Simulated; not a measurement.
A thermochemical cycle in electronic energies (no zero-point or thermal terms), species as SMILES, kcal/mol. Geometries: B3LYP-D3(BJ)/def2-TZVP minima from the program, one conformer each, not searched for the lowest. Valence correlation only, unless marked. Open shells are spin-unrestricted. No spin-orbit coupling. No relativistic terms. CBS marks a two-point X^-3 extrapolation of the correlation energy; Hartree-Fock from the larger set. [CCSD(T)-MP2]/basis is that difference in the basis named. Anions need diffuse functions, of which def2-TZVPD holds fewer than the aug- sets.

```tsv
step	RI-MP2/CBS(aug-cc-pV(T+d)Z,aug-cc-pV(Q+d)Z)+[CCSD(T)-MP2]/aug-cc-pV(T+d)Z	PBE0-D4/def2-TZVPD (unnamed code + dftd4)
bond energy D: C[SiH](C)[SiH3] → [CH2][SiH](C)[SiH3] + H atom	107.8	103.9
deprotonation energy A: C[SiH](C)[SiH3] → [CH2-][SiH](C)[SiH3] + H+	392.0	392.1
ionisation of the H atom at the same level, IE	313.7	314.4
```

### Question
Find the electron affinity EA, positive where the anion is bound: [CH2][SiH](C)[SiH3] + e- → [CH2-][SiH](C)[SiH3].

### Answer
Breaking the bond, ionising the H atom and attaching the electron to the radical add up to the deprotonation, A = D + IE - EA. At RI-MP2/CBS(aug-cc-pV(T+d)Z,aug-cc-pV(Q+d)Z)+[CCSD(T)-MP2]/aug-cc-pV(T+d)Z: EA = D + IE - A = 107.8 + 313.7 - 392.0 = 29.5. At PBE0-D4/def2-TZVPD: EA = D + IE - A = 103.9 + 314.4 - 392.1 = 26.2. The functional differs from the first level by -3.9 in D, -3.3 in EA and +0.1 in A; for EA and A the gap mixes functional and basis. The site is the one shown; other sites or isomers of the anion may lie lower.
